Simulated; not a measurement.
`C[C](C)([GaH2])CO` + `CO[Si](O)(O)O` → `O[Si](O)(O)[O][GaH2]` + `CC(C)(C)CO`  (formal exchange of groups at a Ga–C bond)

Program: an electronic-structure code. Geometries: PBE0-D4/def2-TZVP. ΔE: electronic, gas phase. CCSD(T)/CBS adds triple-zeta CCSD(T) − MP2 to the extrapolated MP2 energy (def2 sets, frozen cores). DFT in def2-TZVPP. HSE06 is defined as in plane-wave codes. For Ga outer-core shells are correlated without core-valence functions, which leaves a few kJ/mol of doubt a bond. Scalar relativity is left out up to krypton. One conformer a species, not always the lowest. Close contacts that the SMILES don't draw, and that count in the energies: O···Ga 2.22 Å in `C[C](C)([GaH2])CO`; Ga···O 2.20 Å in `O[Si](O)(O)[O][GaH2]`.

Task: Is it downhill or uphill in electronic energy at CCSD(T)/CBS, and by how much? (Best estimate.)

Result: the program gave: Downhill: ΔE = -166.3 kJ/mol.

Task: What do these levels give: r2SCAN-D4, r2SCANh-D4, HSE06-D4, PBE, BLYP, r2SCAN, r2SCANh, BHLYP, CAM-B3LYP, RPA@PBE/def2-TZVPP, CCSD(T)/def2-SVP, MP2/def2-TZVPP? (Estimate.)

Result: Computed: r2SCAN-D4 -168.1, r2SCANh-D4 -168.9, HSE06-D4 -160.4, PBE -155.6, BLYP -151.1, r2SCAN -168.3, r2SCANh -169.1, BHLYP -165.6, CAM-B3LYP -163.9, RPA@PBE/def2-TZVPP -161.9, CCSD(T)/def2-SVP -180.1, MP2/def2-TZVPP -174.5 kJ/mol.

Largest T1 diagnostic among the species: 0.013.

From PBE to PBE0 (25 % exact exchange), in def2-TZVPP and without D4, ΔE moves by −5.8 kJ/mol. At CCSD(T), def2-SVP lies −13.8 kJ/mol from the extrapolated value and def2-TZVPP −3.5 kJ/mol.

Wall-clock times of runs on species here (11 to 18 atoms): PBE0-D4/def2-TZVPP single point (4 runs), 2.4 to 14 s each on 2 to 4 threads, plus one NVIDIA H100 GPU for 3 of the runs; PBE0-D4/def2-TZVP vibrational analysis (2 runs), 2.8 to 3.2 min each on 2 to 4 threads, plus one NVIDIA H100 GPU for one of the runs. They ran on AMD EPYC 7R13 or Arm Neoverse V2. The hosts and some GPUs were shared, and the program was a development build.
